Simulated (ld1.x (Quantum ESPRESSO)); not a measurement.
## berkelium (Bk): ultrasoft pseudisation with revPBE, scalar-relativistic reference atom.

Input for ld1.x (Quantum ESPRESSO) 7.5:

```
&input
   title='Bk', zed=97., rel=1, dft='REVPBE', iswitch=3,
   config='[Rn] 5f9 6d0.5 7s1.5 7p0',
   nld=4, rlderiv=3.90, eminld=-4.0, emaxld=5.0, deld=0.02
 /
 &inputp
   pseudotype=3, tm=.true., lloc=-1, rcloc=2.50,
   nlcc=.false.,
   which_augfun='PSQ', rmatch_augfun=1.35,
   file_pseudopw='Bk.UPF', file_wfcaegen='ae.wfc', file_wfcncgen='nc.wfc', file_beta='beta', file_chi='chi', file_wfcusgen='us.wfc'
 /
8
7S  1  0   1.50   0.00  2.60  2.80  0.0
7S  1  0   0.00   0.05  2.60  2.80  0.0
6P  2  1   6.00   0.00  2.35  2.70  0.0
7P  3  1   0.00   0.00  2.35  2.70  0.0
6D  3  2   0.50   0.00  2.75  3.60  0.0
6D  3  2   0.00   3.65  2.75  3.60  0.0
5F  4  3   9.00   0.00  1.20  1.55  0.0
5F  4  3   0.00   0.90  1.20  1.55  0.0
 &test
   configts(1)='5f9 6p6 6d0.5 7s1.5 7p0'
 /
```

Command:

```bash
ld1.x < Bk.in > Bk.out
```

Output (shortened: banner, matrices, multipoles, cross overlaps and the repeated all-electron block are left out):

```
[... start of the log left out ...]
     s(6D/6D) =  1.000000  <r> =   4.1141  <r2> =   22.2941  r(max) =   2.4298
     s(7S/7S) =  1.000000  <r> =   4.0266  <r2> =   18.5228  r(max) =   3.3629
     s(7P/7P) =  1.000000  <r> =   6.7949  <r2> =   54.1170  r(max) =   5.2085

     ------------------------ End of All-electron run ------------------------

     --------------------- Generating US pseudopotential ---------------------

      Generating local potential from pseudized AE potential:
      Matching radius rcloc =   2.5000

      Local pseudo, rcloc= 2.523 Estimated cut-off energy=     3.98 Ry
      Wfc-us  7S rcutus= 2.788  Estimated cut-off energy=    15.44 Ry
      Wfc-us  7S rcutus= 2.788  Estimated cut-off energy=     5.64 Ry
      Wfc-us  6P rcutus= 2.719  Estimated cut-off energy=    11.64 Ry
      Wfc-us  7P rcutus= 2.719  Estimated cut-off energy=    21.45 Ry
      Wfc-us  6D rcutus= 3.580  Estimated cut-off energy=     8.83 Ry
      Wfc-us  6D rcutus= 3.580  Estimated cut-off energy=    11.85 Ry
      Wfc-us  5F rcutus= 1.569  Estimated cut-off energy=    64.43 Ry
      Wfc-us  5F rcutus= 1.569  Estimated cut-off energy=    76.78 Ry

     Q pseudized with Bessel functions
     Expected ecutrho=     328.8349 due to l1=  3   l2=  3

       Warning: n=1, l=0 expected 0 nodes, found 1
       Setting wfc to zero for this iteration
       (This warning will only be printed once per wavefunction)

       Zero norm: self consistency problem; state:  4 (l=  0, j=0.0)

 %%%%%%%%%%%%%%%%%%%%%%%%%%%%%%%%%%%%%%%%%%%%%%%%%%%%%%%%%%%%%%%%%%%%%%%%%%%%%%
     Error in routine chargeps (1):
     negative rho
 %%%%%%%%%%%%%%%%%%%%%%%%%%%%%%%%%%%%%%%%%%%%%%%%%%%%%%%%%%%%%%%%%%%%%%%%%%%%%%

     stopping ...
```

The run stopped because the pseudo-density turned negative during the self-consistent test, most likely because a state had been found with a wrong node count and its wave set to zero before.

The run took about 0.22 s on one core of a shared server CPU.
